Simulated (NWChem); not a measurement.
```
       SMILES  formula  geometry optimised at
-  ----------  -------  ---------------------
A         BNC    CH6BN          PBE0/def2-SVP
B    IB(Cl)Cl    BICl2          PBE0/def2-SVP
C         OBO    H3BO2          PBE0/def2-SVP
D  C[O][MoH5]   CH8MoO    PBE-D3(BJ)/def2-SVP
```

Q: Rank by lowest singlet excitation energy, lowest first, as NWChem gives it at PBE/def2-SVP, full TDDFT; def2 core potentials past Kr. Flexible species stand in one conformer each, which need not be the lowest.

A: D (3.52 eV), B (4.03 eV), A (7.00 eV), C (8.34 eV)
